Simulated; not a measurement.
This geometry of ClH3Sn (5 atoms, charge 0, multiplicity 1) is a first-order saddle point.

All numbers below come from RKS CAM-B3LYP-D4/def2-SVP.

```xyz
5
Properties=species:S:1:pos:R:3
Sn 0.244 0.000 -0.439
Cl 1.315 0.000 2.011
H 1.843 0.000 0.393
H -0.804 1.364 -0.348
H -0.804 -1.364 -0.348
```

Problem. Which two structures does it join? (They come from a converged band through this point; their orientation in space is the band's.)

Solution. Bonds broken: Sn1–H3. Bonds formed: Cl2–H3.

First end point:

```xyz
5
Properties=species:S:1:pos:R:3
Sn 0.328 0.000 0.073
Cl 0.723 0.000 2.396
H 1.858 0.000 -0.674
H -0.558 1.415 -0.263
H -0.558 -1.415 -0.263
```

Last end point:

```xyz
5
Properties=species:S:1:pos:R:3
Sn -0.201 0.000 -0.923
Cl 1.547 0.000 1.496
H 2.672 0.000 0.863
H -1.113 1.269 -0.084
H -1.113 -1.269 -0.084
```

Problem. How far does it lie above each of them?

Solution. 2.14 eV above the first and 0.80 eV above the second. This is the barrier of this one path; another mechanism may lie lower. The orbitals stay closed-shell, which can raise the energy where a bond breaks towards radicals; this wasn't checked here.

Run time: 77 s on 1 thread of Arm Neoverse V2 (shared host), peak memory 0.13 GiB.
